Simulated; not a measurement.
Consider the formal exchange of groups at a B–C bond: `FBCF` + `CO[AsH2]` → `FB[AsH2]` + `COCF`.

Gas-phase electronic energies from the program, PBE0-D4/def2-TZVP geometries. CBS: MP2 limit from def2 TZ/QZ plus the TZ coupled-cluster correction, frozen cores. Functionals use def2-TZVPP. B3LYP here is the variant with VWN-RPA as its local correlation; programs differ in this. HSE06 is defined as in plane-wave codes. For As outer-core shells are correlated without core-valence functions, which leaves a few kJ/mol of doubt a bond. Scalar relativity is left out up to krypton. One conformer a species, not always the lowest.

`FBCF`:

```xyz
7

F    -0.939    0.847    1.438
B    -0.382    0.772    0.248
C     0.299   -0.549   -0.237
F     0.255   -1.585    0.674
H    -0.408    1.744   -0.456
H     1.349   -0.347   -0.493
H    -0.173   -0.882   -1.174
```

`CO[AsH2]`:

Z-matrix (Å, degrees):
```
C
O 1 1.407
H 1 1.098 2 111.6
H 1 1.098 2 111.6 3 121.3
H 1 1.093 2 107.7 3 -119.4
As 2 1.784 1 118.1 3 -60.7
H 6 1.538 2 97.5 1 45.6
H 6 1.538 2 97.5 1 -45.6
```

`FB[AsH2]`:

Cartesian coordinates in Å:
```
F 0.188 -0.248 -1.879
B 0.283 -0.598 -0.610
As 0.374 0.827 0.831
H 0.414 -1.764 -0.362
H -0.545 0.077 1.776
H -0.714 1.705 0.244
```

`COCF`:

Cartesian coordinates in Å:
```
C 0.445 0.799 0.736
O -0.178 -0.467 0.648
C -0.517 -0.831 -0.620
F 0.604 -1.110 -1.382
H -0.181 1.573 0.274
H 0.567 1.020 1.795
H 1.425 0.793 0.251
H -1.056 -0.032 -1.149
H -1.109 -1.745 -0.554
```

```json
{"level": "LDA (SPW92)", "ΔE (kcal/mol)": "-5.0", "difference from CCSD(T)/CBS": "-2.8"}
{"level": "revPBE-D4", "ΔE (kcal/mol)": "-1.8", "difference from CCSD(T)/CBS": "0.4"}
{"level": "B3LYP-D4", "ΔE (kcal/mol)": "-0.3", "difference from CCSD(T)/CBS": "1.9"}
{"level": "r2SCAN0-D4", "ΔE (kcal/mol)": "-3.4", "difference from CCSD(T)/CBS": "-1.2"}
{"level": "ωB97X-V", "ΔE (kcal/mol)": "-1.6", "difference from CCSD(T)/CBS": "0.6"}
{"level": "ωB97M-V", "ΔE (kcal/mol)": "-0.9", "difference from CCSD(T)/CBS": "1.3"}
{"level": "r2SCAN0", "ΔE (kcal/mol)": "-3.4", "difference from CCSD(T)/CBS": "-1.2"}
{"level": "HSE06", "ΔE (kcal/mol)": "-3.3", "difference from CCSD(T)/CBS": "-1.1"}
{"level": "BHLYP", "ΔE (kcal/mol)": "-1.0", "difference from CCSD(T)/CBS": "1.2"}
{"level": "MP2/def2-SVP", "ΔE (kcal/mol)": "-5.5", "difference from CCSD(T)/CBS": "-3.3"}
{"level": "CCSD/def2-SVP", "ΔE (kcal/mol)": "-5.5", "difference from CCSD(T)/CBS": "-3.3"}
{"level": "CCSD(T)/def2-SVP", "ΔE (kcal/mol)": "-5.8", "difference from CCSD(T)/CBS": "-3.6"}
{"level": "SCS-MP2/def2-TZVPP", "ΔE (kcal/mol)": "-1.0", "difference from CCSD(T)/CBS": "1.2"}
{"level": "CCSD(T)/def2-TZVPP", "ΔE (kcal/mol)": "-2.5", "difference from CCSD(T)/CBS": "-0.3"}
{"level": "HF/CBS(def2)", "ΔE (kcal/mol)": "-0.5", "difference from CCSD(T)/CBS": "1.7"}
{"level": "CCSD/CBS(def2)", "ΔE (kcal/mol)": "-1.9", "difference from CCSD(T)/CBS": "0.3"}
{"level": "CCSD(T)/CBS", "ΔE (kcal/mol)": "-2.2", "difference from CCSD(T)/CBS": "0"}
```

**Question.** What do rigid-rotor, harmonic-oscillator terms from PBE0-D4/def2-TZVP frequencies (298.15 K, 1 bar) make of the CCSD(T)/CBS value? (An estimate is asked.)

**Answer.** Computed: ΔZPE = +1.0 kcal/mol, ΔH = -1.2 kcal/mol, ΔS = 1 J/(mol·K), ΔG = -1.2 kcal/mol.

Largest T1 diagnostic among the species: 0.013.

From BLYP to BHLYP (50 % exact exchange), in def2-TZVPP and without D4, ΔE moves by −1.0 kcal/mol. Leaving LDA and LC-ωPBE aside and taking each functional with its dispersion term where it has one, the values, not all of them listed here, spread over 3.9 kcal/mol, from r2SCAN0-D4 to B97M-V. LDA lies −2.2 kcal/mol from PBE without D4. At CCSD(T), def2-SVP lies −3.6 kcal/mol from the extrapolated value and def2-TZVPP −0.3 kcal/mol.

CCSD(T)/CBS has its own doubt, a few kJ/mol and more with outer-core shells, so smaller differences from it don't rank the levels.

Wall-clock times of runs on species here (6 to 9 atoms): revPBE-D4/def2-TZVPP single point (4 runs), 1.1 to 1.6 s each; PBE-D4/def2-TZVPP single point (4 runs), 1.3 to 2 s each; B3LYP-D4/def2-TZVPP single point (4 runs), 1.8 to 3 s each; wB97X-V/def2-TZVPP single point (4 runs), 3.9 to 6 s each; PBE0-D4/def2-TZVP relaxation (4 runs), 11 to 17 s each; PBE0-D4/def2-TZVP vibrational analysis (4 runs), 47 to 78 s each. They ran on 2 to 4 threads of Arm Neoverse V1 or Arm Neoverse V2 (where recorded). Some hosts were shared with other jobs. The program was a development build.
